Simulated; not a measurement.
Reactions of C₂H₇FGaNO, SMILES `CN[C](O)(F)[GaH2]`.

Gas-phase electronic energies from the program, PBE0-D4/def2-TZVP geometries. CCSD(T)/CBS is the MP2 limit (def2-TZVPP, def2-QZVPP) plus CCSD(T) − MP2 in def2-TZVPP, frozen cores. This one scheme is used for every species, atoms too. For atomizations the MP2-based limit and the directly extrapolated one differ by several kJ/mol either way, and by 10 to 25 for some Ge, Se and Sn compounds, so smaller differences from it don't rank the levels. DFT in def2-TZVPP. Open shells (•) are unrestricted, without spin–orbit coupling. Spin–orbit coupling would lower the free atoms: a little for C, F, O; clearly for Ga. def2 core potentials past Kr. For Ga, Se, Te outer-core shells are correlated without core-valence functions, so the limit isn't a true one: a few kJ/mol of doubt a bond, and 10 to 20 or more in all where bonds break to atoms. Scalar relativity is left out up to krypton. Each species was taken in one conformer, which may not be the lowest.

| reaction | HF/CBS(def2) (eV) | PBE0-D4 (eV) |
| --- | --- | --- |
| `CN[C](O)(F)[GaH2]` + `C[SeH]` → `C[Se][GaH2]` + `CNC(O)F` | -1.76 | -1.62 |
| `CN[C](O)(F)[GaH2]` + H₂ → `CNC(O)F` + `[GaH3]` | -1.01 | -0.59 |
| `CN[C](O)(F)[GaH2]` + `CB[TeH]` → `C[B]([GaH2])[TeH]` + `CNC(O)F` | -0.31 | -0.34 |
| `CN[C](O)(F)[GaH2]` + `CCN` → `CC[NH][GaH2]` + `CNC(O)F` | -1.12 | -0.96 |
| `CN[C](O)(F)[GaH2]` + `N=CO` → `O/C=[N]/[GaH2]` + `CNC(O)F` | -0.99 | -0.77 |
| `CN[C](O)(F)[GaH2]` + `C=N` → `C=[N][GaH2]` + `CNC(O)F` | -0.89 | -0.70 |
| `CN[C](O)(F)[GaH2]` → 2 C• + F• + Ga• + 7 H• + N• + O• | 31.77 | 46.48 |
| `CN[C](O)(F)[GaH2]` + `CNC` → `C[N](C)[GaH2]` + `CNC(O)F` | -1.03 | -0.95 |
| `CN[C](O)(F)[GaH2]` → `CC(F)[O][GaH][NH2]` | -2.66 | -2.34 |
| `CN[C](O)(F)[GaH2]` + H–F → `CNC(O)(F)F` + `[GaH3]` | -0.68 | -0.27 |

Give the CCSD(T)/CBS values in the same order. (An estimate is asked.)

The calculation gave: -1.60, -0.52, -0.32, -1.02, -0.78, -0.69, 46.50, -1.02, -2.54, -0.11 eV.

Largest T1 diagnostic: 0.017, for `C=[N][GaH2]`.

Wall-clock times of runs on species here (2 to 13 atoms): PBE0-D4/def2-TZVPP single point (19 runs), 0.05 to 7.5 s each on 2 to 4 threads, plus one NVIDIA H100 GPU for 2 of the runs; PBE0-D4/def2-TZVP vibrational analysis (18 runs), 0.15 s to 5.7 min each on 2 to 4 threads, plus one NVIDIA H100 GPU for 2 of the runs. They ran on various AMD EPYC, Arm Neoverse and Intel Xeon processors (where recorded). Some hosts and some GPUs were shared, and the program was a development build.
